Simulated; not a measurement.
Reactions of `C[BH][GaH2]`.

Computed with an electronic-structure code on PBE0-D4/def2-TZVP structures; ΔE is electronic, products minus reactants. CBS: MP2 limit from def2 TZ/QZ plus the TZ coupled-cluster correction, frozen cores. This one scheme is used for every species. Functionals use def2-TZVPP. B3LYP here is the variant with VWN-RPA as its local correlation; programs differ in this. For Ga, Ge, Se outer-core shells are correlated without core-valence functions, which leaves a few kJ/mol of doubt a bond. Scalar relativity is left out up to krypton. One conformer a species, not always the lowest. Close contacts that the SMILES don't draw, and that count in the energies: Ga···S 2.53 Å in `S[PH][GaH2]`; Ga···O 2.10 Å in `[CH3][Al]([OH])[Se][GaH2]`.

```
                                                                         reaction  CCSD/CBS(def2) (kJ/mol)  B3LYP-D4 (kJ/mol)  B2PLYP (kJ/mol)  ωB97M-V (kJ/mol)
                             `C[BH][GaH2]` + `C[SiH2]N` → `CBN[SiH2]C` + `[GaH3]`                     -148               -156             -154              -158
        `C[BH][GaH2]` + `[BH2][GeH2][SiH3]` → `C[BH][GeH2][SiH3]` + `[BH2][GaH2]`                       -6                 -6               -6                -7
                                      `C[BH][GaH2]` + `PS` → `S[PH][GaH2]` + `BC`                      -73                -73              -75               -76
      `C[BH][GaH2]` + `[CH3][Al]([OH])[SeH]` → `[CH3][Al]([OH])[Se][GaH2]` + `BC`                     -167               -160             -166              -170
                                    `C[BH][GaH2]` + `CCN` → `CC[NH][GaH2]` + `BC`                      -74                -73              -77               -71
                                 `C[BH][GaH2]` + `B1CN1` → `[GaH2][N]1BC1` + `BC`                      -85                -84              -90               -82
                         `C[BH][GaH2]` + `CCC(O)=S` → `CBCC(O)=S` + `[CH3][GaH2]`                      -61                -61              -64               -66
`C[BH][GaH2]` + `C=C[Si](N)(Cl)O[SiH3]` → `[SiH3][BH][GaH2]` + `C=C[Si](N)(Cl)OC`                      215                209              214               214
```

Q: Give the CCSD(T)/CBS values in the same order. (Best estimate.)

A: Computed: -150, -6, -79, -169, -75, -85, -61, 212 kJ/mol.

Largest T1 diagnostic: 0.015, for `CBCC(O)=S`.

Wall times of runs on species here (4 to 15 atoms): PBE0-D4/def2-TZVPP single point (22 runs), 0.75 to 8.5 s each on 2 to 4 threads, plus one NVIDIA H100 GPU for 3 of the runs; B97M-V/def2-TZVPP single point (17 runs), 2.4 to 14 s each on 2 to 4 threads, plus one NVIDIA H100 GPU for one of the runs; CCSD(T)/def2-TZVPP single point (22 runs), 2.8 s to 16 min each on 2 to 4 threads, plus one NVIDIA H100 GPU for 4 of the runs; PBE0-D4/def2-TZVP vibrational analysis (17 runs), 14 s to 5.7 min each on 2 to 4 threads, plus one NVIDIA H100 GPU for one of the runs. They ran on various AMD EPYC, Arm Neoverse and Intel Xeon processors (where recorded). Some hosts and some GPUs were shared with other jobs. The program was a development build.
